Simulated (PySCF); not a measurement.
C₅H₉BrO₂.
SMILES with atom numbers: `[CH3:1][O:2][CH2:3][O:4][CH2:5]/[CH:6]=[CH:7]\[Br:8]` (hydrogens: H9, H10, H11 on C1; H12, H13 on C3; H14, H15 on C5; H16 on C6; H17 on C7)

Structure used (PBE0-D3(BJ)/def2-SVP), in Å, numbered top down from 1:
```xyz
17
C5H9BrO2 angstrom
C     -1.7440    0.1016    2.1372
O     -1.2344   -1.0380    1.4983
C     -1.4278   -1.0437    0.1264
O     -0.7092   -0.0581   -0.5389
C      0.6825   -0.2476   -0.4880
C      1.3485    0.9149   -1.1423
C      2.6604    1.0960   -1.2756
Br     3.9291   -0.1352   -0.6301
H     -1.5269    0.0064    3.2096
H     -2.8403    0.1830    2.0031
H     -1.2809    1.0281    1.7564
H     -2.4881   -0.8606   -0.1319
H     -1.1277   -2.0522   -0.2143
H      1.0290   -0.3512    0.5581
H      0.9676   -1.1914   -0.9998
H      0.6806    1.6821   -1.5491
H      3.1051    1.9635   -1.7651
```

All values: B3LYP/def2-SVPD (PySCF, non-relativistic), on one gas-phase PBE0-D3(BJ)/def2-SVP geometry that isn't relaxed in the solvent. The solvent is an IEF-PCM continuum (Bondi radii, 1.10 Å for H, scaled by 1.2), and excitations are vertical TDDFT with non-equilibrium linear response and a frozen core. The model holds no explicit solvent molecules, cavitation or dispersion. Spin–orbit coupling is left out although an atom past zinc is present.

| run | E − E(gas) (kcal/mol) | HOMO (eV) | HOMO–LUMO gap (eV) | dipole (D) | lowest singlet (eV) | static polarisability (au) |
| --- | --- | --- | --- | --- | --- | --- |
| gas | 0.00 | -6.98 | 6.47 | 1.49 | 5.64 | 94.9 |
| P | -4.85 | -6.95 | 6.52 | 1.95 | 5.64 | 127.8 |
| Q | -3.93 | -6.95 | 6.51 | 1.86 | 5.63 | 120.1 |

The runs were made in tetrahydrofuran and water. Which run belongs to which solvent?

P = water, Q = tetrahydrofuran. The dielectric constants are 7.426 (tetrahydrofuran), 78.36 (water), and the energy falls further as ε rises. The optical constants n² used for the excitations are 1.97, 1.78 in the same order. In this model the ground state sees the solvent through ε alone.

How constant is the ratio of the lowering to (ε − 1)/(2ε + 1)?

```json
{"solvent": "tetrahydrofuran", "(ε − 1)/(2ε + 1)": "0.405", "E − E(gas) (kcal/mol)": "-3.93", "ratio (kcal/mol)": "-9.7", "polarisation term (kcal/mol)": "-4.29"}
{"solvent": "water", "(ε − 1)/(2ε + 1)": "0.490", "E − E(gas) (kcal/mol)": "-4.85", "ratio (kcal/mol)": "-9.9", "polarisation term (kcal/mol)": "-5.40"}
```

The ratio changes by +2.0 % in size from tetrahydrofuran to water. The polarisation term is half the interaction of the solute with the induced surface charges.

Timing: 3 timed runs behind this (TDDFT B3LYP/def2-SVPD; inputs of 17 atoms) took 86 s to 1.7 min of wall time each, on one thread (processor not recorded).
